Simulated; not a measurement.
H₂ClSi, charge +1, singlet, geometry from GFN2-xTB (a state made from the parent by changing its charge); HF/def2-SV(P).

This input is right and runs as meant.

Input for the program:
Input:
```yaml
crystal:
  periodic: [false, false, false]
  atoms:
    - {symbol: Si, position_ang: [-0.94269567, 0.01012546, -0.02707879]}
    - {symbol: Cl, position_ang: [0.98099277, -0.01053681, 0.02817887]}
    - {symbol: H, position_ang: [-1.72598901, 1.23865864, -0.06654742]}
    - {symbol: H, position_ang: [-1.75314884, -1.20128934, -0.03339030]}
basis:
  gaussian:
    orbitals: def2-SV_P_.json
hamiltonian:
  xc: hf
total_charge: 1
```
The basis file holds def2-SV(P) in the JSON format of the Basis Set Exchange.

It converges to -749.07590 Eh.

Edit:
```diff
 total_charge: 1
+magnetization: {spin_polarized: true, initial_magnetization: 1}
```

**Question.** What happens when this is run?

**Answer.** initial_magnetization was given the multiplicity, not the unpaired electrons. The program stops before any SCF cycle: `Error: a molecule whose nuclei and cores have a total charge of 33 cannot have a net charge of 1 together with 1 unpaired electrons`.

Edit:
```diff
 total_charge: 1
+accuracy: tight
```

**Question.** Predict the outcome of the edited job.

**Answer.** accuracy has a value that isn't offered. The program stops before any SCF cycle: `Error: YAML parse error: error: line 14 column 1: unknown variant 'tight', expected one of low, medium, high`.

Edit:
```diff
   xc: hf
-total_charge: 1
+total_charge: 2
```

**Question.** Predict the outcome of the edited job.

**Answer.** The charge was typed as 2. The run ends without an error, but with the wrong result: -748.40163 Eh against -749.07590 Eh for the correct input (423.1 kcal/mol). Signs: <S^2> 0.75 in place of 0.00.

Edit:
```diff
   atoms:
-    - {symbol: Si, position_ang: [-0.94269567, 0.01012546, -0.02707879]}
+    - {symbol: Si, position: [-0.94269567, 0.01012546, -0.02707879]}
```

**Question.** What happens when this is run?

**Answer.** position was typed without its unit. The program stops before any SCF cycle: `Error: invalid value for 'crystal.atoms': an atom of a molecule in open space has symbol and position_ang alone`.
